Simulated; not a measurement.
Reactions of C₈H₁₈ (`CCC(C)CC(C)C`).

Computed with an electronic-structure code on PBE0-D4/def2-TZVP structures; ΔE is electronic, products minus reactants. CBS: MP2 limit from def2 TZ/QZ plus the TZ coupled-cluster correction, frozen cores. This one scheme is used for every species. Elements past krypton have def2 core potentials. For Cd, Ga, In, Mg outer-core shells are correlated without core-valence functions, which leaves a few kJ/mol of doubt a bond. Scalar relativity is left out up to krypton. One conformer a species, not always the lowest.

```
                                                                  reaction  MP2/CBS(def2) (kJ/mol)  CCSD(T)/CBS(def2) (kJ/mol)
                              `CCC(C)CC(C)C` + HCl → `CCC(C)Cl` + `CC(C)C`                       5                           5
               `CCC(C)CC(C)C` + `S[SiH]1CC1` → `CS[SiH]1CC1` + `CCCCC(C)C`                      15                          15
    `CCC(C)CC(C)C` + `[NH2][GaH][CH2]F` → `C[NH][GaH][CH2]F` + `CCCC(C)CC`                      49                          45
                 `CCC(C)CC(C)C` + `CC(C)(C)O` → `CC(C)COC(C)(C)C` + `CCCC`                      45                          39
`CCC(C)CC(C)C` + `[CH3][In]([OH])[F]` → `C[O][In]([CH3])[F]` + `CCCC(C)CC`                      68                          61
                             `CCC(C)CC(C)C` + `OCO` → `COCO` + `CCCCC(C)C`                      53                          47
               `CCC(C)CC(C)C` + `OCS[SiH3]` → `COCS[SiH3]` + `CC(C)CC(C)C`                      34                          31
          `CCC(C)CC(C)C` + `[OH][Cd][OH]` → `CC(C)[O][Cd][OH]` + `CCC(C)C`                      43                          36
                                 `CCC(C)CC(C)C` + H–F → `CC(C)CF` + `CCCC`                      58                          45
                `CCC(C)CC(C)C` + `[OH][MgH]` → `CC(C)[O][MgH]` + `CCC(C)C`                      40                          32
```

Largest T1 diagnostic: 0.017, for `[OH][Cd][OH]`.

Wall-clock times of runs on species here (2 to 27 atoms): PBE0-D4/def2-TZVP relaxation (27 runs), 0.65 to 54 s each on 2 to 6 threads, plus one NVIDIA H100 GPU for 7 of the runs; PBE0-D4/def2-TZVP vibrational analysis (16 runs), 1.2 s to 5.5 min each on 2 to 4 threads, plus one NVIDIA H100 GPU for one of the runs. They ran on various AMD EPYC, Arm Neoverse and Intel Xeon processors (where recorded). Some hosts and some GPUs were shared, and the program was a development build.
